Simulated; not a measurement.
`[F][AlH][CH2]S` + `CN[SiH3]` → `C[N]([SiH3])[AlH][F]` + CH₃SH  (ligand exchange at the Al–C bond)

Program: an electronic-structure code. Geometries: PBE0-D4/def2-TZVP. ΔE: electronic, gas phase. CCSD(T)/CBS adds triple-zeta CCSD(T) − MP2 to the extrapolated MP2 energy (def2 sets, frozen cores). This one scheme is used for every species. Functionals use def2-TZVPP. B3LYP here is the variant with VWN-RPA as its local correlation; programs differ in this. One conformer a species, not always the lowest.

```json
{"level": "PBE-D4", "ΔE (kJ/mol)": "-97.7", "difference from CCSD(T)/CBS": "7.6"}
{"level": "PBE0-D4", "ΔE (kJ/mol)": "-98.8", "difference from CCSD(T)/CBS": "6.5"}
{"level": "PBE", "ΔE (kJ/mol)": "-95.3", "difference from CCSD(T)/CBS": "10.0"}
{"level": "B3LYP", "ΔE (kJ/mol)": "-100.3", "difference from CCSD(T)/CBS": "5.0"}
{"level": "MP2/def2-TZVPP", "ΔE (kJ/mol)": "-109.9", "difference from CCSD(T)/CBS": "-4.6"}
{"level": "SCS-MP2/def2-TZVPP", "ΔE (kJ/mol)": "-109.8", "difference from CCSD(T)/CBS": "-4.5"}
{"level": "CCSD/def2-TZVPP", "ΔE (kJ/mol)": "-107.0", "difference from CCSD(T)/CBS": "-1.7"}
{"level": "CCSD(T)/def2-TZVPP", "ΔE (kJ/mol)": "-108.0", "difference from CCSD(T)/CBS": "-2.7"}
{"level": "SCS-MP2/def2-QZVPP", "ΔE (kJ/mol)": "-108.4", "difference from CCSD(T)/CBS": "-3.1"}
{"level": "MP2/CBS(def2)", "ΔE (kJ/mol)": "-107.2", "difference from CCSD(T)/CBS": "-1.9"}
{"level": "CCSD(T)/CBS", "ΔE (kJ/mol)": "-105.3", "difference from CCSD(T)/CBS": "0"}
```

Largest T1 diagnostic among the species: 0.012.

The D4 term adds −3.9 kJ/mol with B3LYP and −2.2 kJ/mol with PBE0; it sums over pairs of atoms, weighted by their polarisabilities, and B3LYP, whose exchange is more repulsive, gets the larger term. In def2-TZVPP, CCSD(T) changes the Hartree–Fock value by −3.7 kJ/mol (the triples alone add −1.0 kJ/mol) and MP2 changes it by −5.6 kJ/mol.

CCSD(T)/CBS has its own doubt, a few kJ/mol and more with outer-core shells, so smaller differences from it don't rank the levels.

Wall-clock times of runs on species here (6 to 12 atoms): PBE-D4/def2-TZVPP single point (4 runs), 0.4 to 4.6 s each on 2 to 4 threads; PBE0-D4/def2-TZVPP single point (4 runs), 0.35 to 5.5 s each on 2 to 4 threads; CCSD(T)/def2-QZVPP single point, 14 s on 4 threads; MP2/def2-QZVPP single point (3 runs), 22 to 35 s each on 2 to 4 threads; CCSD(T)/def2-TZVPP single point (4 runs), 1.4 s to 8.8 min each on 2 to 4 threads; PBE0-D4/def2-TZVP vibrational analysis (3 runs), 7.5 s to 2.8 min each on 2 to 4 threads. They ran on Arm Neoverse V1 or Intel Xeon 6975P-C (where recorded). Some hosts were shared, and the program was a development build.
